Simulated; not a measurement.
Start from `[SiH3]SCC=S` and change one atom or group to get `N[SiH2]CS[SiH3]`.

PBE0-D4/def2-TZVP geometries, multiplicity 1. Each molecule was computed in one conformer, which needn't be the lowest.

```
                                        property  `[SiH3]SCC=S`
              HOMO energy (PBE0/def2-TZVPP) / eV          -6.70
               LUMO energy (PBE/def2-TZVPP) / eV          -3.33
size of the dipole moment (B3LYP/def2-TZVPP) / D           1.28
             HOMO–LUMO gap (PBE/def2-TZVPP) / eV           2.12
               HOMO energy (PBE/def2-TZVPP) / eV          -5.45
           HOMO energy (ωB97M-V/def2-TZVPP) / eV          -8.92
```

Q: What does the change do to each property? (Best estimate.)

A: the program gave:
| property | `N[SiH2]CS[SiH3]` | shift |
| --- | --- | --- |
| HOMO energy (PBE0/def2-TZVPP) / eV | -7.00 | -0.30 |
| LUMO energy (PBE/def2-TZVPP) / eV | -0.86 | 2.47 |
| size of the dipole moment (B3LYP/def2-TZVPP) / D | 0.88 | -0.40 |
| HOMO–LUMO gap (PBE/def2-TZVPP) / eV | 4.94 | 2.82 |
| HOMO energy (PBE/def2-TZVPP) / eV | -5.80 | -0.35 |
| HOMO energy (ωB97M-V/def2-TZVPP) / eV | -9.20 | -0.28 |

With PBE0 the HOMO falls by 0.30 eV and the LUMO rises by 2.46 eV, so the gap widens by about 2.76 eV. PBE moves the HOMO by -0.35 eV and ωB97M-V by -0.28 eV. Dipoles are sizes alone; their direction can turn.

B3LYP here is the variant with VWN-RPA as its local correlation; programs differ in this.

Positive LUMOs are unbound, so they and the gaps depend on the basis.

Wall-clock times of runs on species here (11 to 14 atoms): PBE0-D4/def2-TZVPP single point (2 runs), 1.6 to 4.2 s each on 2 to 4 threads, plus one NVIDIA H100 GPU for one of the runs; PBE0-D4/def2-TZVP vibrational analysis, 4 min on 4 threads. They ran on AMD EPYC 7R13 or Arm Neoverse V1 (where recorded). Some hosts and some GPUs were shared, and the program was a development build.
